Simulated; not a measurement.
Program: an electronic-structure code. Geometries: PBE0-D4/def2-TZVP. ΔE: electronic, gas phase. CCSD(T)/CBS adds triple-zeta CCSD(T) − MP2 to the extrapolated MP2 energy (def2 sets, frozen cores). Functionals use def2-TZVPP. Each species was taken in one conformer, which may not be the lowest. Close contacts that the SMILES don't draw, and that count in the energies: S···Al 2.52 Å in `[AlH2][SiH2]CS[SiH3]`.

Consider the redistribution: `OB[SiH2][AlH2]` + `COCS[SiH3]` → `[AlH2][SiH2]CS[SiH3]` + `COBO`.

`OB[SiH2][AlH2]`:

Z-matrix (Å, degrees):
```
Si
B 1 2.020
Al 1 2.453 2 107.9
H 1 1.495 2 109.0 3 -117.0
H 1 1.491 2 112.6 3 122.8
O 2 1.353 1 119.4 3 -93.8
H 2 1.206 1 121.3 3 83.0
H 3 1.590 1 121.6 2 108.6
H 3 1.591 1 120.0 2 -69.4
H 6 0.962 2 113.5 1 177.9
```

`COCS[SiH3]`:

Cartesian coordinates in Å:
```
C 0.125 1.850 0.548
O -0.813 0.906 0.086
C -0.479 0.324 -1.124
S 0.976 -0.800 -1.073
Si 0.280 -2.110 0.460
H 0.255 2.662 -0.180
H 1.098 1.384 0.735
H -0.269 2.260 1.477
H -1.346 -0.250 -1.450
H -0.224 1.071 -1.886
H 0.353 -1.499 1.812
H -1.126 -2.504 0.181
H 1.171 -3.295 0.415
```

`[AlH2][SiH2]CS[SiH3]`:

```xyz
14

Al   -1.163   -1.539   -0.440
Si   -0.144   -0.133   -2.184
C     0.805    0.788   -0.778
S     0.951   -0.534    0.487
Si    0.302    0.462    2.288
H    -1.036   -3.123   -0.382
H    -2.261   -0.800    0.459
H     0.897   -0.764   -3.048
H    -0.837    0.883   -3.030
H     0.179    1.590   -0.381
H     1.798    1.184   -0.995
H    -0.002   -0.618    3.254
H    -0.890    1.279    1.964
H     1.402    1.325    2.784
```

`COBO`:

Z-matrix (Å, degrees):
```
C
O 1 1.410
H 1 1.094 2 111.5
H 1 1.092 2 109.2 3 -120.6
H 1 1.092 2 109.3 3 120.6
B 2 1.356 1 121.7 3 -1.0
O 6 1.356 2 119.6 1 -179.9
H 6 1.199 2 121.8 1 0.2
H 7 0.962 6 112.1 2 0.0
```

```csv
species,r2SCAN energy (Eh)
`OB[SiH2][AlH2]`,-635.55699
`COCS[SiH3]`,-843.87572
`[AlH2][SiH2]CS[SiH3]`,-1263.05101
`COBO`,-216.47492
```

Problem. Work out ΔE.

Solution. ΔE = (-1263.05101) + (-216.47492) − (-635.55699) − (-843.87572) = -0.09322 Eh = -244.7 kJ/mol. CCSD(T)/CBS gives -250.7 kJ/mol.

Largest T1 diagnostic among the species: 0.015.

The D4 term adds −9.8 kJ/mol with B3LYP and −5.1 kJ/mol with PBE0; it sums over pairs of atoms, weighted by their polarisabilities, and B3LYP, whose exchange is more repulsive, gets the larger term. From PBE to PBE0 (25 % exact exchange), in def2-TZVPP and without D4, ΔE moves by −10.2 kJ/mol.

B3LYP here is the variant with VWN-RPA as its local correlation; programs differ in this.

Wall-clock times of runs on species here (9 to 14 atoms): PBE0-D4/def2-TZVPP single point (4 runs), 1.4 to 7.5 s each on 2 to 4 threads; PBE0-D4/def2-TZVP relaxation (4 runs), 14 to 63 s each on 2 to 4 threads; PBE0-D4/def2-TZVP vibrational analysis (2 runs), 63 to 74 s each on 2 threads; CCSD(T)/def2-TZVPP single point (4 runs), 28 s to 20 min each on 2 to 4 threads. They ran on various AMD EPYC and Arm Neoverse processors (where recorded). Some hosts were shared, and the program was a development build.
